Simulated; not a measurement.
`[CH3][Ga]([SiH3])[SH]` + `S[SiH]1CO1` → `[SiH3]S[SiH]1CO1` + `[CH3][GaH][SH]`  (cleavage of the Si–Ga bond)

Program: an electronic-structure code. Geometries: PBE0-D4/def2-TZVP. ΔE: electronic, gas phase. CCSD(T)/CBS adds triple-zeta CCSD(T) − MP2 to the extrapolated MP2 energy (def2 sets, frozen cores). Functionals use def2-TZVPP. B3LYP here is the variant with VWN-RPA as its local correlation; programs differ in this. For Ga outer-core shells are correlated without core-valence functions, which leaves a few kJ/mol of doubt a bond. Scalar relativity is left out up to krypton. One conformer a species, not always the lowest.

| level | ΔE (kJ/mol) | difference from CCSD(T)/CBS |
| --- | --- | --- |
| PBE-D4 | -30.8 | 8.8 |
| r2SCAN-D4 | -38.9 | 0.7 |
| PBE0-D4 | -35.2 | 4.4 |
| B3LYP-D4 | -36.0 | 3.6 |
| ωB97X-V | -40.6 | -1.0 |
| ωB97M-V | -42.3 | -2.7 |
| B2PLYP | -38.4 | 1.2 |
| PBE | -29.2 | 10.4 |
| r2SCAN | -38.7 | 0.9 |
| PBE0 | -34.0 | 5.6 |
| B3LYP | -33.4 | 6.2 |
| HF/def2-TZVPP | -46.6 | -7.0 |
| MP2/def2-TZVPP | -45.5 | -5.9 |
| SCS-MP2/def2-TZVPP | -44.3 | -4.7 |
| CCSD/def2-TZVPP | -36.8 | 2.8 |
| CCSD(T)/def2-TZVPP | -36.8 | 2.8 |
| HF/def2-QZVPP | -47.7 | -8.1 |
| MP2/def2-QZVPP | -47.4 | -7.8 |
| SCS-MP2/def2-QZVPP | -46.6 | -7.0 |
| HF/CBS(def2) | -47.9 | -8.3 |
| MP2/CBS(def2) | -48.2 | -8.6 |
| CCSD/CBS(def2) | -39.5 | 0.1 |
| CCSD(T)/CBS | -39.6 | 0 |

Largest T1 diagnostic among the species: 0.013.

From PBE to PBE0 (25 % exact exchange), in def2-TZVPP and without D4, ΔE moves by −4.8 kJ/mol.

CCSD(T)/CBS has its own doubt, a few kJ/mol and more with outer-core shells, so smaller differences from it don't rank the levels.

Wall-clock times of runs on species here (8 to 11 atoms): PBE-D4/def2-TZVPP single point (4 runs), 2.1 to 3.4 s each on 2 to 4 threads; r2SCAN-D4/def2-TZVPP single point (4 runs), 3.3 to 6 s each on 2 to 4 threads; MP2/def2-QZVPP single point (4 runs), 15 to 26 s each on 2 to 4 threads; PBE0-D4/def2-TZVP vibrational analysis (2 runs), 96 s to 2 min each on 2 threads. They ran on Arm Neoverse V2 or Intel Xeon Platinum 8488C (where recorded). Some hosts were shared with other jobs. The program was a development build.
